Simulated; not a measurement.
Mo, configuration [Kr] 4d5 5s1 (the NIST ground configuration). All-electron calculation, non-relativistic Kohn-Sham, LDA (Slater exchange, Perdew-Wang correlation), spin-polarised, spherical densities, point nucleus; open shells are filled with parallel spins first (spin-orbit coupling, left out, can overturn this in heavy ions); relativity is left out, which matters for an element this heavy. Program: a radial shooting solver on a logarithmic mesh with Libxc functionals.

Unscreened Slater integrals over Kohn-Sham orbitals (eV). They are taken over the spin-up orbitals.

\begin{tabular}{lr}
integral & value \\ \hline
F0(5s,5s) & 6.9024 \\
F0(5s,4d) & 8.3124 \\
G2(5s,4d) & 1.8319 \\
F0(5s,4p) & 8.8056 \\
G1(5s,4p) & 0.51839 \\
F0(5s,4s) & 8.8754 \\
G0(5s,4s) & 0.33526 \\
F0(4d,4d) & 12.877 \\
F2(4d,4d) & 6.1836 \\
F4(4d,4d) & 3.9558 \\
F0(4d,4p) & 15.333 \\
F2(4d,4p) & 7.1049 \\
G1(4d,4p) & 8.6932 \\
G3(4d,4p) & 5.2390 \\
F0(4d,4s) & 15.771 \\
G2(4d,4s) & 6.1661 \\
F0(4p,4p) & 19.583 \\
F2(4p,4p) & 10.246 \\
F0(4p,4s) & 20.476 \\
G1(4p,4s) & 13.902 \\
F0(4s,4s) & 21.512 \\
\end{tabular}

Derived for the open shells (J is the average intra-shell exchange parameter used in DFT+U). 4d: Racah B = F2/49 - 5 F4/441 = 0.08135 eV, C = 35 F4/441 = 0.3140 eV, C/B = 3.86, F4/F2 = 0.640, J = (F2 + F4)/14 = 0.7242 eV.

Run time: the run behind this took 0.19 s of wall time on one thread (processor not recorded).
